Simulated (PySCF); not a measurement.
GeTe, charge +1, doublet, at a GFN2-xTB geometry (a state made from the parent by changing its charge; the spin is typed, not shown lowest) (all electrons, no relativity); PBE0/3-21G (PySCF).

This input is right and runs as meant.

PySCF was given this input:
```python
from pyscf import gto, scf, dft

mol = gto.M(
    atom='''
Ge   -0.00000000   -0.00000000   -1.55418152
Te    0.00000000    0.00000000    0.95641940
''',
    basis='3-21g',
    charge=1,
    spin=1,
    verbose=4,
)

mf = dft.UKS(mol)
mf.xc = 'pbe0'
mf.kernel()
```

It converges to -8651.30208 Eh, a ²Σ⁺ state with the hole in a σ orbital; the ²Π state was not tried and may lie lower.

Edit:
```diff
 ''',
-    basis='3-21g',
+    basis='6-311g**',
     charge=1,
```

What does the program do after this edit?

6-311G** has no functions for one of the elements. The program stops before any SCF cycle: `pyscf.lib.exceptions.BasisNotFoundError: Basis set not found for Te in 6-311g**`.

Edit:
```diff
 mf.xc = 'pbe0'
+mf.max_cycles = 200
+mf.conv_tol = 1e-2
 mf.kernel()
```

What does the program do after this edit?

mf.max_cycles is no attribute (max_cycle is), and conv_tol is loose. The run ends without an error, but with the wrong result: -8651.29939 Eh against -8651.30208 Eh for the correct input (1.69 kcal/mol).

Edit:
```diff
     atom='''
-Ge   -0.00000000   -0.00000000   -1.55418152
+Ge   -0.00000000   -0.00000000
```

What does the program do after this edit?

The z coordinate of atom 1 was lost. The program stops before any SCF cycle: `ValueError: Zmatrix format error at L1 Te    0.00000000    0.00000000    0.95641940`.

Edit:
```diff
     charge=1,
-    spin=1,
+    spin=2,
 )
```

What happens when this is run?

spin was given the multiplicity 2S+1, but PySCF reads 2S. The program stops before any SCF cycle: `RuntimeError: Electron number 83 and spin 2 are not consistent`.
